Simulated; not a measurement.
Compare A (`CSC1[SiH2][SiH2]1`) with its isomer B (`C[SiH]([SiH3])C=S`).

Computed with an electronic-structure code on PBE0-D4/def2-TZVP structures; ΔE is electronic, products minus reactants. CCSD(T)/CBS adds triple-zeta CCSD(T) − MP2 to the extrapolated MP2 energy (def2 sets, frozen cores). Functionals use def2-TZVPP. B3LYP here is the variant with VWN-RPA as its local correlation; programs differ in this. One conformer a species, not always the lowest.

**Question.** Which is lower in electronic energy at CCSD(T)/CBS, and by how much? (Best estimate.)

**Answer.** The calculation gave: B, by 15.7 kcal/mol.

**Question.** Give E(B) − E(A) in kcal/mol with PBE0-D4, CCSD/def2-TZVPP, MP2/def2-TZVPP, HF/def2-TZVPP, CCSD(T)/def2-TZVPP, ωB97M-V, B3LYP-D4. (An estimate is asked.)

**Answer.** Computed: PBE0-D4 -11.7, CCSD/def2-TZVPP -17.7, MP2/def2-TZVPP -14.5, HF/def2-TZVPP -21.9, CCSD(T)/def2-TZVPP -17.4, ωB97M-V -14.0, B3LYP-D4 -17.9. None reverses the order clearly.

Largest T1 diagnostic: 0.015.

The D4 term adds +0.9 kcal/mol with B3LYP and +0.4 kcal/mol with PBE0; it sums over pairs of atoms, weighted by their polarisabilities, and B3LYP, whose exchange is more repulsive, gets the larger term. From PBE to PBE0 (25 % exact exchange), in def2-TZVPP and without D4, E(B) − E(A) moves by +1.3 kcal/mol.

Wall times of runs on species here (13 atoms): PBE0-D4/def2-TZVPP single point (2 runs), 3.9 to 6 s each; B3LYP-D4/def2-TZVPP single point (2 runs), 6 to 9 s each; PBE0-D4/def2-TZVP relaxation (2 runs), 46 to 60 s each; CCSD(T)/def2-TZVPP single point (2 runs), 3.5 to 5.2 min each. They ran on 4 threads of Arm Neoverse V1 or Arm Neoverse V2. The hosts were shared, so the times are rough. The program was a development build.
